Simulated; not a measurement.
Reaction (ligand exchange at the Si–S bond): `[CH3][AlH][S][SiH3]` + `[OH][Zn][O][SiH3]` → `[SiH3][O][Zn][O][SiH3]` + `[CH3][AlH][SH]`

Gas-phase electronic energies from the program, PBE0-D4/def2-TZVP geometries. CBS: MP2 limit from def2 TZ/QZ plus the TZ coupled-cluster correction, frozen cores. This one scheme is used for every species. Functionals use def2-TZVPP. Scalar relativity is left out up to krypton. Each species was taken in one conformer, which may not be the lowest.

CCSD(T)/CBS gives -44.8 kJ/mol.

Problem. Another level gave -52.4 kJ/mol. Which?
A. PBE-D4/def2-TZVPP
B. MP2/def2-TZVPP
C. r2SCAN-D4/def2-TZVPP
D. SCS-MP2/def2-TZVPP

Solution. D. SCS-MP2/def2-TZVPP -52.4, MP2/def2-TZVPP -44.7, r2SCAN-D4 -40.3, PBE-D4 -27.0 kJ/mol.

Largest T1 diagnostic among the species: 0.016.

The D4 term adds +7.0 kJ/mol with B3LYP and +3.8 kJ/mol with PBE0; it sums over pairs of atoms, weighted by their polarisabilities, and B3LYP, whose exchange is more repulsive, gets the larger term. From PBE to PBE0 (25 % exact exchange), in def2-TZVPP and without D4, ΔE moves by −6.5 kJ/mol. In def2-TZVPP, CCSD(T) changes the Hartree–Fock value by +25.3 kJ/mol (the triples alone add +4.6 kJ/mol) and MP2 changes it by +29.6 kJ/mol.

B3LYP here is the variant with VWN-RPA as its local correlation; programs differ in this.

CCSD(T)/CBS has its own doubt, a few kJ/mol, so smaller differences from it don't rank the levels.

Wall times of runs on species here (8 to 11 atoms): PBE-D4/def2-TZVPP single point (4 runs), 1.6 to 7.5 s each on 2 to 4 threads, plus one NVIDIA H100 GPU for one of the runs; PBE0-D4/def2-TZVP vibrational analysis (3 runs), 68 s to 2.7 min each on 2 to 4 threads, plus one NVIDIA H100 GPU for one of the runs. They ran on various AMD EPYC, Arm Neoverse and Intel Xeon processors (where recorded). Some hosts and some GPUs were shared, and the program was a development build.
